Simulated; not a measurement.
Values are calculated unless marked as measured or tabulated.
Valence configurations of Pa+ (all share [Rn]). Level of theory: scalar-relativistic Kohn-Sham, BLYP, spin-polarised, spherical densities, finite nucleus; open shells are filled with parallel spins first (spin-orbit coupling, left out, can overturn this in heavy ions); Fermi nuclear charge, rms radius 5.6995 fm (a radial shooting solver on a logarithmic mesh with Libxc functionals). Energies are relative to 5f2 7s2; eigenvalues in eV for spin up.

| valence | E (eV) | moment (Bohr magnetons) | e(5f) | e(6d) | e(7p) | e(7s) |
|---|---|---|---|---|---|---|
| 5f2 7s2 | 0.000 | 2 | -9.700 | - | - | -9.708 |
| 5f2 6d0.5 7s1.5 | 0.377 | 3 | -9.104 | -8.390 | - | -9.589 |
| 5f2 6d1 7s1 | 0.637 | 4 | -8.506 | -8.107 | - | -9.448 |
| 5f1.5 6d0.5 7s2 | 0.774 | 2 | -11.174 | -9.217 | - | -10.031 |
| 5f3 7s1 | 0.972 | 4 | -6.070 | - | - | -8.867 |
| 5f1 6d1 7s2 | 2.017 | 2 | -12.705 | -9.788 | - | -10.338 |
| 5f1.5 7s2 7p0.5 | 2.570 | 2 | -12.477 | - | -6.329 | -10.708 |
| 5f3 6d1 | 2.726 | 4 | -5.153 | -6.532 | - | - |
| 5f4 | 4.584 | 4 | -3.631 | - | - | - |
| 5f1 7s2 7p1 | 6.227 | 2 | -15.369 | - | -6.980 | -11.678 |

NIST lists [Rn] 5f2 7s2 as the ground configuration; this level of theory agrees among the configurations tried. The energies are those of spherical high-spin densities, not of single terms.

Cost: 10 timed runs behind this needed 0.44 to 0.5 s of wall time each (median 0.46 s), on one thread (processor not recorded).
